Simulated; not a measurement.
Mulliken charges of CH₄BClOSn, SMILES `[Cl][SnH]1[CH2]B[O]1` from PBE/def2-TZVPP (PBE0-D4/def2-TZVP geometry).

```csv
atom,x (Å),y (Å),z (Å),charge (e)
Cl1,-1.515,0.916,-2.513,-0.347
Sn2,0.144,0.881,-0.889,0.923
C3,0.474,-0.980,0.098,-0.434
B4,-0.334,-0.263,1.287,0.080
O5,-0.732,0.982,0.947,-0.366
H6,1.142,2.223,-1.203,-0.088
H7,-0.035,-1.813,-0.391,0.127
H8,1.512,-1.257,0.282,0.116
H9,-0.569,-0.735,2.365,-0.011
```

By hand: the dipole of these point charges (1 e Å = 4.8032 D).

Σ q r = (0.771, -0.023, -0.172) e Å, of length 0.790 e Å = 3.79 D.

How does the dipole of the full density compare? (An estimate is asked.)

The program gave: (0.588, -0.161, -0.141) e Å, 3.01 D; the point charges give 1.26 times that, at 13° from its direction.

Point charges leave out the atoms' own dipoles, such as those of lone pairs, and Mulliken's split depends on the basis, so the two needn't agree.

Wall-clock times of runs on this molecule (9 atoms): PBE0-D4/def2-TZVPP single point, 4.9 s; PBE0-D4/def2-TZVP relaxation, 50 s; PBE0-D4/def2-TZVP vibrational analysis, 4.1 min. They ran on 4 threads (processor not recorded). The program was a development build.
